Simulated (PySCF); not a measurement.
Ranking problems on computed properties.

Each SMILES stands for a single optimised conformer of the isolated species, non-relativistic unless stated; the electronic structure was computed with PySCF and density fitting.

Dipoles, sizes and rotational constants follow the conformer. The torsions of the flexible species, by atom-mapped SMILES:
- `[CH:1]#[C:2]/[CH:3]=[C:4](\[O:5][SiH3:6])[CH:7]([F:8])[F:9]`: C3–C4–O5–Si6 -4°, C3–C4–C7–F8 -59°
- `[CH3:1][O:2][C:3]1=[C:4]([F:5])[SiH2:6][CH:7]=[C:8]1[F:9]`: C1–O2–C3–C4 0°
- `[O:1]=[C:2]1[CH:3]=[C:4]([CH:5]([F:6])[F:7])[CH2:8][SiH2:9]1`: C3–C4–C5–F6 -4°
- `[F:1][CH2:2][C:3]1=[CH:4][Si@@H:5]([F:6])[CH:7]=[CH:8][O:9]1`: F1–C2–C3–C4 3°
- `[CH3:1][C:2](=[S:3])[c:4]1[cH:5][cH:6][c:7]([C:8]#[N:9])[o:10]1`: C1–C2–C4–C5 180°
- `[H]/[N:1]=[CH:2]/[C@@H:3]1[CH2:4][CH2:5][C@@H:6]1[F:7]`: N1–C2–C3–C4 -9°
- `[F:1][CH:2]([F:3])[c:4]1[cH:5][o:6][c:7]([SiH3:8])[cH:9]1`: F1–C2–C4–C5 -64°
- `[CH2:1]=[CH:2][CH2:3][P@@:4]([CH3:5])([PH2:6])=[S:7]`: C1–C2–C3–P4 104°, C2–C3–P4–C5 -66°, H–P6–P4–C3 73°, H–P6–P4–C3 165°
- `[CH3:1]/[CH:2]=[CH:3]\[P@H:4](=[S:5])[CH2:6][PH2:7]`: C2–C3–P4–S5 -68°, C3–P4–C6–P7 78°, H–P7–C6–P4 52°, H–P7–C6–P4 -40°
- `[OH:1][c:2]1[cH:3][cH:4][c:5]([Cl:6])[cH:7][n:8]1`: H–O1–C2–C3 180°

**Question.** Rank by lowest singlet excitation, lowest first (TDDFT CAM-B3LYP/def2-SVPD at GFN2-xTB geometries).
A. `FCC1=C[Si@@H](F)C=CO1`
B. `O=C1C=C(C(F)F)C[SiH2]1`
C. `[H]/N=C/[C@@H]1CC[C@@H]1F`
D. `COC1=C(F)[SiH2]C=C1F`
E. `o1c(C#N)ccc1C(=S)C`
F. `C#C/C=C(\O[SiH3])C(F)F`

**Answer.** E (2.15 eV), B (2.97 eV), D (4.36 eV), F (5.19 eV), C (5.32 eV), A (5.95 eV).

**Question.** By how much do the two ends of that ranking differ?

**Answer.** By 3.80 eV, between `FCC1=C[Si@@H](F)C=CO1` and `CC(=S)c1ccc(C#N)o1`.

**Question.** Rank by smallest rotational constant, lowest first (GFN2-xTB).
A. `S=[P@H](CP)/C=C\C`
B. `FC(F)c1coc([SiH3])c1`
C. `C(C1C[SiH2]C(C=1)=O)(F)F`
D. `C=CC[P@@](C)(P)=S`
E. `CC1=CC=CO[Si]1(F)F`
F. `COC1=C(F)[SiH2]C=C1F`
G. `CC(=S)c1ccc(C#N)o1`
H. `[H]/N=C/[C@@H]1CC[C@@H]1F`

**Answer.** G (0.527 GHz), B (0.594 GHz), C (0.676 GHz), A (0.726 GHz), F (0.778 GHz), D (0.873 GHz), E (0.994 GHz), H (1.873 GHz).

**Question.** By how much do the two ends of that ranking differ?

**Answer.** By 1.346 GHz, between `[H]/N=C/[C@@H]1CC[C@@H]1F` and `CC(=S)c1ccc(C#N)o1`.

**Question.** Rank by HOMO energy, lowest first (CAM-B3LYP/def2-SVPD at GFN2-xTB geometries).
A. `FCC1=C[Si@@H](F)C=CO1`
B. `[H]/N=C/[C@@H]1CC[C@@H]1F`
C. `CC1=CC=CO[Si]1(F)F`
D. `COC1=C(F)[SiH2]C=C1F`
E. `C#C/C=C(\O[SiH3])C(F)F`
F. `O=C1C=C(C(F)F)C[SiH2]1`
G. `C=CC[P@@](C)(P)=S`

**Answer.** B (-9.02 eV), A (-8.78 eV), F (-8.40 eV), E (-8.23 eV), C (-8.08 eV), D (-7.75 eV), G (-7.51 eV).

**Question.** Rank by electronic spatial extent ⟨r²⟩ about the centre of nuclear charge, highest first (CAM-B3LYP/def2-SVPD at GFN2-xTB geometries).
A. `[H]/N=C/[C@@H]1CC[C@@H]1F`
B. `COC1=C(F)[SiH2]C=C1F`
C. `C1(CF)OC=C[Si@@H](C=1)F`
D. `CC(=S)c1ccc(C#N)o1`
E. `C#C/C=C(\O[SiH3])C(F)F`
F. `C/C=C\[P@H](=S)CP`
G. `FC(F)c1coc([SiH3])c1`

**Answer.** D (1953 bohr²), G (1823 bohr²), F (1624 bohr²), E (1603 bohr²), C (1516 bohr²), B (1388 bohr²), A (706 bohr²).

**Question.** Give the two extremes of that set in Å².

**Answer.** `[H]/N=C/[C@@H]1CC[C@@H]1F`: 198 Å²; `CC(=S)c1ccc(C#N)o1`: 547 Å².

**Question.** Rank by HOMO–LUMO gap, highest first (CAM-B3LYP/def2-SVPD at GFN2-xTB geometries).
A. `COC1=C(F)[SiH2]C=C1F`
B. `FC(/C(=C/C#C)O[SiH3])F`
C. `O=C1C=C(C(F)F)C[SiH2]1`
D. `C=CC[P@@](C)(P)=S`
E. `o1c(ccc1C#N)C(=S)C`
F. `FC(F)c1coc([SiH3])c1`
G. `FCC1=C[Si@@H](F)C=CO1`
H. `[H]/N=C/[C@@H]1CC[C@@H]1F`

**Answer.** H (9.91 eV), G (9.18 eV), F (8.74 eV), B (7.97 eV), D (7.77 eV), A (7.51 eV), C (7.25 eV), E (5.91 eV).

**Question.** Rank by lowest triplet excitation (Tamm–Dancoff), highest first (TDA CAM-B3LYP/def2-SVPD at GFN2-xTB geometries).
A. `O=C1C=C(C(F)F)C[SiH2]1`
B. `CC1=CC=CO[Si]1(F)F`
C. `Oc1ccc(Cl)cn1`
D. `C#C/C=C(\O[SiH3])C(F)F`
E. `COC1=C(F)[SiH2]C=C1F`
F. `C/C=C\[P@H](=S)CP`

**Answer.** F (4.07 eV), C (3.86 eV), D (3.16 eV), B (2.94 eV), E (2.73 eV), A (2.43 eV).

**Question.** By how much do the two ends of that ranking differ?

**Answer.** By 1.64 eV, between `C/C=C\[P@H](=S)CP` and `O=C1C=C(C(F)F)C[SiH2]1`.

Time and hardware: 11 timed runs behind this (TDDFT CAM-B3LYP/def2-SVPD; inputs of 12 to 17 atoms) took 29 s to 3.1 min of wall time each (median 59 s), on one thread of various AMD EPYC and Arm Neoverse processors (where recorded). Some hosts were shared with other jobs.
